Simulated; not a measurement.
Species: Li. Configuration: [He] 2s1 (the NIST ground configuration). All-electron calculation, scalar-relativistic Kohn-Sham, PBEsol, spin-unpolarised, spherical densities, point nucleus; without spin polarisation the odd electron is poorly described. Program: a radial shooting solver on a logarithmic mesh with Libxc functionals.

Unscreened Slater integrals over Kohn-Sham orbitals (eV). Empty in this configuration: 2p.

| integral | value |
|---|---|
| F0(2s,2s) | 6.2570 |
| F0(2s,1s) | 8.7413 |
| G0(2s,1s) | 0.45729 |
| F0(2s,2p) | 5.4745 |
| G1(2s,2p) | 3.4018 |
| F0(1s,1s) | 44.252 |
| F0(1s,2p) | 6.9331 |
| G1(1s,2p) | 0.25911 |
| F0(2p,2p) | 4.9042 |
| F2(2p,2p) | 2.2957 |

Run time: the calculation behind this took 0.03 s of wall time on one thread (processor not recorded).
